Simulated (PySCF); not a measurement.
PySCF input (TPSSh/def2-TZVPD):

```python
from pyscf import gto, scf, dft

mol = gto.M(
    atom='''
    B    -0.00000000   -0.00000000   -0.69204907
    N     0.00000000    0.00000000    0.54091630
    H    -0.00000000   -0.00000000   -1.85890057
    H     0.00000000    0.00000000    1.53273184
    ''',
    basis='def2-tzvpd',
    charge=0,
    spin=0,
    verbose=4,
)

mf = dft.RKS(mol, xc='tpssh').density_fit(auxbasis='def2-universal-jkfit')
mf.grids.level = 3
mf.conv_tol = 1e-9
mf.max_cycle = 100
mf.max_memory = 1500
mf.kernel()
if not mf.converged:
    mf = mf.newton()
    mf.kernel(mf.make_rdm1())
mf.analyze()
```

Output:

```
PySCF version 2.14.0

[INPUT] verbose = 4
[INPUT] num. atoms = 4
[INPUT] num. electrons = 14
[INPUT] charge = 0
[INPUT] spin (= nelec alpha-beta = 2S) = 0
[INPUT] symmetry False subgroup None
[INPUT] Mole.unit = angstrom
[INPUT] Symbol           X                Y                Z      unit          X                Y                Z       unit  Magmom
[INPUT]  1 B      0.000000000000   0.000000000000  -0.692049070000 AA    0.000000000000   0.000000000000  -1.307783207060 Bohr   0.0
[INPUT]  2 N      0.000000000000   0.000000000000   0.540916300000 AA    0.000000000000   0.000000000000   1.022183663313 Bohr   0.0
[INPUT]  3 H      0.000000000000   0.000000000000  -1.858900570000 AA    0.000000000000   0.000000000000  -3.512812970098 Bohr   0.0
[INPUT]  4 H      0.000000000000   0.000000000000   1.532731840000 AA    0.000000000000   0.000000000000   2.896443400001 Bohr   0.0

nuclear repulsion = 23.9128787964025
number of shells = 36
number of NR pGTOs = 126
number of NR cGTOs = 92
basis = def2-tzvpd
ecp = {}

******** <class 'pyscf.df.df_jk.DFRKS'> ********
method = DFRKS
initial guess = minao
damping factor = 0
level_shift factor = 0
DIIS = <class 'pyscf.scf.diis.CDIIS'>
diis_start_cycle = 1
diis_space = 8
diis_damp = 0
SCF conv_tol = 1e-09
SCF conv_tol_grad = None
SCF max_cycles = 100
direct_scf = False
XC library pyscf.dft.libxc version 7.1.2
    S. Lehtola, C. Steigemann, M. J. T. Oliveira, and M. A. L. Marques,  SoftwareX 7, 1–5 (2018)
XC functionals = tpssh
    V. N. Staroverov, G. E. Scuseria, J. Tao, and J. P. Perdew,  J. Chem. Phys. 119, 12129 (2003)
radial grids:
    Treutler-Ahlrichs [JCP 102, 346 (1995); DOI:10.1063/1.469408] (M4) radial grids

becke partition: Becke, JCP 88, 2547 (1988); DOI:10.1063/1.454033
pruning grids: <function nwchem_prune>
grids dens level: 3
symmetrized grids: False
atomic radii adjust function: <function treutler_atomic_radii_adjust>
small_rho_cutoff = 0
Set gradient conv threshold to 3.16228e-05
Initial guess from minao.
tot grids = 47568
******** <class 'pyscf.df.df.DF'> ********
auxbasis = def2-universal-jkfit
init E= -80.8700511764771
  HOMO = -0.37042075884548  LUMO = -0.0464092948487198  gap/eV = 8.81680
cycle= 1 E= -80.7810283244992  delta_E= 0.089  |g|= 0.511  |ddm|= 1.99
  HOMO = -0.178464378345442  LUMO = 0.0178788798818239  gap/eV = 5.34277
cycle= 2 E= -80.5789879338441  delta_E= 0.202  |g|= 1.03  |ddm|= 1.28
  HOMO = -0.284767277684365  LUMO = 0.00719247685617904  gap/eV = 7.94463
cycle= 3 E= -80.8298440122709  delta_E= -0.251  |g|= 0.177  |ddm|= 0.802
  HOMO = -0.290272288374465  LUMO = 0.00600720236708218  gap/eV = 8.06218
cycle= 4 E= -80.8387238925139  delta_E= -0.00888  |g|= 0.0203  |ddm|= 0.184
  HOMO = -0.286000831688548  LUMO = 0.00898269421996766  gap/eV = 8.02691
cycle= 5 E= -80.8388340240311  delta_E= -0.00011  |g|= 0.00321  |ddm|= 0.0621
  HOMO = -0.286568208822119  LUMO = 0.00893701671586243  gap/eV = 8.04111
cycle= 6 E= -80.838837000611  delta_E= -2.98e-06  |g|= 0.000234  |ddm|= 0.00576
  HOMO = -0.286568221939628  LUMO = 0.00894356141113269  gap/eV = 8.04129
cycle= 7 E= -80.8388370167924  delta_E= -1.62e-08  |g|= 2.77e-05  |ddm|= 0.000504
  HOMO = -0.286565561130252  LUMO = 0.00894554120874817  gap/eV = 8.04127
cycle= 8 E= -80.8388370169809  delta_E= -1.89e-10  |g|= 1.99e-06  |ddm|= 6.83e-05
  HOMO = -0.286565458190025  LUMO = 0.0089452248772493  gap/eV = 8.04126
Extra cycle  E= -80.8388370169782  delta_E= 2.7e-12  |g|= 3.83e-06  |ddm|= 6.13e-06
converged SCF energy = -80.8388370169782
**** SCF Summaries ****
Total Energy =                         -80.838837016978232
Nuclear Repulsion Energy =              23.912878796402456
One-electron Energy =                 -155.707690807781006
Two-electron Energy =                   50.955974994400322
Two-electron Coulomb Energy =           62.669223556692970
DFT Exchange-Correlation Energy =      -11.713248562292646
HOMO-LUMO gap [eV] =                     8.041255269977466
**** MO energy ****
MO #1   energy= -14.227539507692   occ= 2
MO #2   energy= -6.69417478496084  occ= 2
MO #3   energy= -0.806187723328717 occ= 2
MO #4   energy= -0.52952083750308  occ= 2
MO #5   energy= -0.433010529025605 occ= 2
MO #6   energy= -0.286565458190041 occ= 2
MO #7   energy= -0.286565458190025 occ= 2
MO #8   energy= 0.0089452248772493 occ= 0
MO #9   energy= 0.00894522487727319 occ= 0
MO #10  energy= 0.00897184229607019 occ= 0
MO #11  energy= 0.0354029103363143 occ= 0
MO #12  energy= 0.0725083849254844 occ= 0
MO #13  energy= 0.11815797877096   occ= 0
MO #14  energy= 0.118157978770961  occ= 0
MO #15  energy= 0.13387878052453   occ= 0
MO #16  energy= 0.133878789971274  occ= 0
MO #17  energy= 0.148767557513411  occ= 0
MO #18  energy= 0.162506090330691  occ= 0
MO #19  energy= 0.162506090330703  occ= 0
MO #20  energy= 0.169482183704614  occ= 0
MO #21  energy= 0.200209161738847  occ= 0
MO #22  energy= 0.216230524238026  occ= 0
MO #23  energy= 0.216230524238047  occ= 0
MO #24  energy= 0.267999819424348  occ= 0
MO #25  energy= 0.314762405274308  occ= 0
MO #26  energy= 0.342982737227849  occ= 0
MO #27  energy= 0.342982737227876  occ= 0
MO #28  energy= 0.374893956357179  occ= 0
MO #29  energy= 0.374894064369499  occ= 0
MO #30  energy= 0.388822497745212  occ= 0
MO #31  energy= 0.470660638895106  occ= 0
MO #32  energy= 0.525608281771937  occ= 0
MO #33  energy= 0.556536154939206  occ= 0
MO #34  energy= 0.556536154939218  occ= 0
MO #35  energy= 0.558147088890724  occ= 0
MO #36  energy= 0.558147149562035  occ= 0
MO #37  energy= 0.573066007361801  occ= 0
MO #38  energy= 0.573066007361809  occ= 0
MO #39  energy= 0.681752690363247  occ= 0
MO #40  energy= 0.738452884956713  occ= 0
MO #41  energy= 0.738452884956727  occ= 0
MO #42  energy= 0.754500673195368  occ= 0
MO #43  energy= 0.895444994053927  occ= 0
MO #44  energy= 0.967572620663214  occ= 0
MO #45  energy= 1.15738172511285   occ= 0
MO #46  energy= 1.16549994976731   occ= 0
MO #47  energy= 1.16549994976734   occ= 0
MO #48  energy= 1.27354420436111   occ= 0
MO #49  energy= 1.30295282983389   occ= 0
MO #50  energy= 1.30295303845405   occ= 0
MO #51  energy= 1.42409762038263   occ= 0
MO #52  energy= 1.42409762038265   occ= 0
MO #53  energy= 1.48668318666702   occ= 0
MO #54  energy= 1.73233697531633   occ= 0
MO #55  energy= 1.73233697531636   occ= 0
MO #56  energy= 1.86167683398737   occ= 0
MO #57  energy= 1.86167683398742   occ= 0
MO #58  energy= 1.88600467897386   occ= 0
MO #59  energy= 1.92189733728758   occ= 0
MO #60  energy= 1.92189775320158   occ= 0
MO #61  energy= 1.94161709974459   occ= 0
MO #62  energy= 1.94161836311883   occ= 0
MO #63  energy= 1.97726139104924   occ= 0
MO #64  energy= 2.00132182731813   occ= 0
MO #65  energy= 2.00132182731813   occ= 0
MO #66  energy= 2.30609943653346   occ= 0
MO #67  energy= 2.30609943653347   occ= 0
MO #68  energy= 2.33191735252245   occ= 0
MO #69  energy= 2.59523028199926   occ= 0
MO #70  energy= 2.59523028199928   occ= 0
MO #71  energy= 2.74348782166564   occ= 0
MO #72  energy= 2.96001626771323   occ= 0
MO #73  energy= 3.07342953186651   occ= 0
MO #74  energy= 3.07342953186654   occ= 0
MO #75  energy= 3.23243873813042   occ= 0
MO #76  energy= 3.58041518304215   occ= 0
MO #77  energy= 3.68716782794803   occ= 0
MO #78  energy= 3.98788350752283   occ= 0
MO #79  energy= 3.98788350752287   occ= 0
MO #80  energy= 4.3089680109387    occ= 0
MO #81  energy= 4.30897889313362   occ= 0
MO #82  energy= 4.71889391869656   occ= 0
MO #83  energy= 4.71890519280009   occ= 0
MO #84  energy= 4.80979498240517   occ= 0
MO #85  energy= 4.85786295248774   occ= 0
MO #86  energy= 4.85786295248775   occ= 0
MO #87  energy= 5.07740399247357   occ= 0
MO #88  energy= 5.07740399247358   occ= 0
MO #89  energy= 5.47328175929023   occ= 0
MO #90  energy= 6.41647326613344   occ= 0
MO #91  energy= 14.7929087366936   occ= 0
MO #92  energy= 32.4943813130338   occ= 0
 ** Mulliken pop on meta-lowdin orthogonal AOs  **
 ** Mulliken pop  **
pop of  0 B 1s            1.99979
pop of  0 B 2s            0.82351
pop of  0 B 3s            0.00461
pop of  0 B 4s            0.00036
pop of  0 B 5s            0.00065
pop of  0 B 6s            0.00008
pop of  0 B 2px           0.58810
pop of  0 B 2py           0.58810
pop of  0 B 2pz           0.92767
pop of  0 B 3px           0.00047
pop of  0 B 3py           0.00047
pop of  0 B 3pz           0.01249
pop of  0 B 4px           0.00049
pop of  0 B 4py           0.00049
pop of  0 B 4pz           0.00181
pop of  0 B 3dxy          0.00000
pop of  0 B 3dyz          0.00241
pop of  0 B 3dz^2         0.00130
pop of  0 B 3dxz          0.00241
pop of  0 B 3dx2-y2       0.00000
pop of  0 B 4dxy          0.00000
pop of  0 B 4dyz          0.00001
pop of  0 B 4dz^2         0.00054
pop of  0 B 4dxz          0.00001
pop of  0 B 4dx2-y2       0.00000
pop of  0 B 5dxy          0.00000
pop of  0 B 5dyz          0.00044
pop of  0 B 5dz^2         0.00072
pop of  0 B 5dxz          0.00044
pop of  0 B 5dx2-y2       0.00000
pop of  0 B 4f-3          0.00000
pop of  0 B 4f-2          0.00000
pop of  0 B 4f-1          0.00003
pop of  0 B 4f+0          0.00292
pop of  0 B 4f+1          0.00003
pop of  0 B 4f+2          0.00000
pop of  0 B 4f+3          0.00000
pop of  1 N 1s            1.99994
pop of  1 N 2s            1.23201
pop of  1 N 3s            0.00377
pop of  1 N 4s            0.00066
pop of  1 N 5s            0.00022
pop of  1 N 6s            0.00012
pop of  1 N 2px           1.40218
pop of  1 N 2py           1.40218
pop of  1 N 2pz           1.30093
pop of  1 N 3px           0.00151
pop of  1 N 3py           0.00151
pop of  1 N 3pz           0.00184
pop of  1 N 4px           0.00000
pop of  1 N 4py           0.00000
pop of  1 N 4pz           0.00051
pop of  1 N 3dxy          0.00000
pop of  1 N 3dyz          0.00001
pop of  1 N 3dz^2         0.00564
pop of  1 N 3dxz          0.00001
pop of  1 N 3dx2-y2       0.00000
pop of  1 N 4dxy          0.00000
pop of  1 N 4dyz          0.00073
pop of  1 N 4dz^2         0.00070
pop of  1 N 4dxz          0.00073
pop of  1 N 4dx2-y2       0.00000
pop of  1 N 5dxy          0.00000
pop of  1 N 5dyz          0.00122
pop of  1 N 5dz^2         0.00085
pop of  1 N 5dxz          0.00122
pop of  1 N 5dx2-y2       0.00000
pop of  1 N 4f-3          0.00000
pop of  1 N 4f-2          0.00000
pop of  1 N 4f-1          0.00063
pop of  1 N 4f+0          0.00225
pop of  1 N 4f+1          0.00063
pop of  1 N 4f+2          0.00000
pop of  1 N 4f+3          0.00000
pop of  2 H 1s            0.94000
pop of  2 H 2s            0.00710
pop of  2 H 3s            0.00178
pop of  2 H 2px           0.00008
pop of  2 H 2py           0.00008
pop of  2 H 2pz           0.00180
pop of  2 H 3px           0.00017
pop of  2 H 3py           0.00017
pop of  2 H 3pz           0.00041
pop of  3 H 1s            0.70907
pop of  3 H 2s            0.00730
pop of  3 H 3s            0.00513
pop of  3 H 2px           0.00141
pop of  3 H 2py           0.00141
pop of  3 H 2pz           0.00073
pop of  3 H 3px           0.00010
pop of  3 H 3py           0.00010
pop of  3 H 3pz           0.00081
 ** Mulliken atomic charges  **
charge of    0B =      0.03965
charge of    1N =     -0.36201
charge of    2H =      0.04842
charge of    3H =      0.27394
Dipole moment(X, Y, Z, Debye):  0.00000,  0.00000, -0.00765
```
